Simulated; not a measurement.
Values are calculated unless marked as measured or tabulated.
All-electron atom: Ac+ in [Rn] 7s2. Code: a radial shooting solver on a logarithmic mesh with Libxc functionals. Model: non-relativistic Kohn-Sham, LB94 model potential, spin-polarised, spherical densities, point nucleus; relativity is left out, which matters for an element this heavy.

Normalised radial functions P(r) = r R(r), r in bohr:

r               5d       6p
0.0005641   0.0000   0.0002
0.0009116   0.0000   0.0006
0.001473    0.0000   0.0015
0.002362    0.0001   0.0036
0.003817    0.0005   0.0089
0.006169    0.0018   0.0208
0.009969    0.0069   0.0457
0.01611     0.0243   0.0891
0.02583     0.0754   0.1402
0.04174     0.2000   0.1441
0.06746     0.3928   0.0044
0.109       0.4235  -0.2027
0.1762     -0.0931  -0.0595
0.2847     -0.6582   0.3030
0.4565      0.0151  -0.0783
0.7377      1.1186  -0.4293
1.192       0.8822   0.3989
1.927       0.2001   0.8326
3.113       0.0110   0.3483
4.991       0.0001   0.0381
8.067       0.0000   0.0007
13.04       0.0000   0.0000

5d: eigenvalue -102.41 eV, 2 radial nodes at r = 0.166, 0.454 bohr, <r> = 0.947 bohr, 90 % of the charge inside 1.38 bohr. 6p: eigenvalue -32.082 eV, 4 radial nodes at r = 0.0681, 0.189, 0.433, 0.988 bohr, <r> = 1.98 bohr, 90 % of the charge inside 2.83 bohr.

The run behind this needed 0.27 s of wall time on one thread (processor not recorded).
